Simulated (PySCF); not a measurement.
# Gd(II) with different ligands

Computed with PySCF 2.14.0, PBE0, def2-SVP on the ligands, density fitting, scalar-relativistic core potentials, no spin-orbit coupling, vacuum. The metal has lcecp-0-SVP with ECP54. Each complex is relaxed within the symmetry of a template of the same shape. Distances are means of the shortest metal–ligand contacts, charges and spins Mulliken's; removal energies are rigid, with the ligand's formal charge and no counterpoise, so too large; for an anion taken off a cation in vacuum most of it is the attraction of opposite charges, and multiply charged cations can part far more cheaply with an electron moved from ligand to metal. lcecp potentials hold a fixed number of 4f electrons in the core, out of states, spins and gaps.

```csv
complex,point group,M–first ligand (Å),charge on M (e),removal of one first-named ligand (eV),"strongest infrared band, degenerate modes summed (cm⁻¹)",unstable modes (below −25 cm⁻¹)
[GdH3(H2O)]−,Cs,2.342,-0.03,4.26,964,0
[GdF3(H2O)]−,C1,2.243,0.74,5.30,2776,0
[GdCl3(NH3)]−,C3v,2.728,0.40,3.71,1075,0
[GdH3(NH3)]−,nearly Cs,2.352,-0.12,3.59,943,0
[GdCl3(H2O)]−,Cs,2.736,0.49,4.08,–,not given
[Gd(CH3)3(NH3)]−,Cs,2.729,0.61,3.23,–,4
[GdF3(NH3)]−,C3v,2.228,0.64,4.72,405,0
```

(1) What does the calculation give for [Gd(OH)3(NH3)]−?

Members with unstable modes aren't minima as they stand: saddle points kept by symmetry or, where the modes are soft, flat surfaces and noise. Moved off a saddle point of the template and relaxed again: [GdF3(H2O)]−, [GdH3(NH3)]−, [GdCl3(H2O)]−. One start shape was tried for each, so a minimum needn't be the lowest isomer. Oxidation states forced by the potential, rare, strongly oxidising or of another configuration in reality: [GdH3(H2O)]−, [GdF3(H2O)]−, [Gd(OH)3(NH3)]−, [GdCl3(NH3)]−, [GdH3(NH3)]−, [GdCl3(H2O)]−, [Gd(CH3)3(NH3)]−, [GdF3(NH3)]−.

Results:

(1) point group: C1, nearly C3v, M–first ligand (Å): 2.281, charge on M (e): 0.41, removal of one first-named ligand (eV): 4.35, unstable modes (below −25 cm⁻¹): not given.
```xyz
11

Gd    0.2243   -0.2701    0.3170
O     1.2803    1.4969    1.2980
H     1.7651    2.1923    1.7461
O    -1.5953   -1.1994    1.3308
H    -2.2914   -1.6496    1.8132
O     1.2007   -1.3521   -1.4369
H     1.6688   -1.8584   -2.1037
N    -1.2958    1.3267   -1.2894
H    -1.9066    1.9138   -0.7265
H    -0.7020    1.9268   -1.8568
H    -1.8710    0.7607   -1.9087
```

Run times: 28 timed runs behind this (inputs of 7 to 17 atoms) took 0.9 s to 16 min of wall time each (median 33 s), on 2 to 4 threads of various Arm Neoverse and Intel Xeon processors. The hosts were shared with other jobs.
